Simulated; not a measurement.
Problem. Es4+, configuration [Hg] 5f(up 5.5, down 5.5) 6p(up 2, down 2) (fractional occupations, a model configuration). Calculated with a radial shooting solver on a logarithmic mesh with Libxc functionals: scalar-relativistic Kohn-Sham, PBE, spin-polarised, spherical densities, finite nucleus; Fermi nuclear charge, rms radius 5.85 fm (estimated from 0.836 A^(1/3) + 0.57 fm). Some entries of the table are withheld. Estimate them.

orbital  occ.  eigenvalue (hartree)  r(max) (bohr)  <r> (bohr)
1s          2             -5109.264       0.007065     0.01220
2s          2             -984.5226        0.04297     0.05115
2p          6             -795.4490        0.03756     0.04873
3s          2             -255.4109            (1)      0.1322
3p          6             -203.7933         0.1269      0.1382
3d         10             -163.9179         0.1042      0.1262
4s          2             -68.86690         0.2713      0.2841
4p          6             -52.05425         0.2936      0.3093
4d         10             -36.86498            (2)      0.3197
4f         14             -21.40421         0.2536      0.3100
5s          2             -16.90938         0.5532      0.5781
5p          6             -11.54044         0.6189      0.6552
5d         10              -6.37565         0.6909      0.7581
6s          2              -3.65593          1.160       1.260
6p          4              -2.37244          1.396       1.552
5f         11              -1.69012         0.8451       1.087

Solution. 
(1) 3s r(max) (bohr): 0.1223
(2) 4d r(max) (bohr): 0.2960

Cost: the calculation behind this took 0.44 s of wall time on one thread (processor not recorded).
